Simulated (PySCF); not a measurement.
O2Se, triplet (typed; the unrestricted solution is spin-contaminated), geometry from GFN2-xTB (a higher spin typed on purpose: for a closed-shell molecule this is an excited state). Base run: DF-HF/aug-cc-pVDZ in PySCF.

PySCF was given this input:
```python
from pyscf import gto, scf
import numpy

mol = gto.M(
    atom='''
O    -1.393215    0.525512    0.028660
Se    0.013919   -0.278543   -0.023334
O     1.334057    0.658294    0.070509
''',
    basis='aug-cc-pvdz',
    charge=0,
    spin=2,
    verbose=4,
)
print('smallest overlap eigenvalue', numpy.linalg.eigvalsh(mol.intor('int1e_ovlp'))[0])

mf = scf.UHF(mol)
mf = mf.density_fit(auxbasis='def2-universal-jkfit')
mf.kernel()
mf.analyze()
```

Each row names what was changed in the base input (with any setting that the change needs).

```json
[
 {"change": "base", "ΔE vs base (µEh)": "0.0", "basis functions": "82", "orbitals kept": "82", "dipole (D)": "2.09", "SCF cycles": "14", "outcome": "converged"},
 {"change": "cart = on", "ΔE vs base (µEh)": "-983", "basis functions": "89", "orbitals kept": "89", "dipole (D)": "2.08", "SCF cycles": "15", "outcome": "converged"},
 {"change": "uncontracted = on (with basis='unc-aug-cc-pvdz')", "ΔE vs base (µEh)": "-9024", "basis functions": "156", "orbitals kept": "156", "dipole (D)": "2.09", "SCF cycles": "16", "outcome": "converged"},
 {"change": "remove_linear_dep_ threshold = 1e-8", "ΔE vs base (µEh)": "0.0", "basis functions": "82", "orbitals kept": "82", "dipole (D)": "2.09", "SCF cycles": "14", "outcome": "converged"},
 {"change": "remove_linear_dep_ threshold = 1e-6", "ΔE vs base (µEh)": "0.0", "basis functions": "82", "orbitals kept": "82", "dipole (D)": "2.09", "SCF cycles": "14", "outcome": "converged"},
 {"change": "remove_linear_dep_ threshold = 1e-3", "ΔE vs base (µEh)": "0.0", "basis functions": "82", "orbitals kept": "82", "dipole (D)": "2.09", "SCF cycles": "14", "outcome": "converged"},
 {"change": "remove_linear_dep_ threshold = 1e-2", "ΔE vs base (µEh)": "-", "basis functions": "82", "orbitals kept": "-", "dipole (D)": "-", "SCF cycles": "50", "outcome": "not converged"},
 {"change": "remove_linear_dep_ threshold = 1e-5", "ΔE vs base (µEh)": "0.0", "basis functions": "82", "orbitals kept": "82", "dipole (D)": "2.09", "SCF cycles": "14", "outcome": "converged"},
 {"change": "remove_linear_dep_ threshold = 1e-4", "ΔE vs base (µEh)": "0.0", "basis functions": "82", "orbitals kept": "82", "dipole (D)": "2.09", "SCF cycles": "14", "outcome": "converged"}
]
```

Open shells are given as the SCF converged; they aren't shown to be the lowest states, and a large step between rows can be another state.
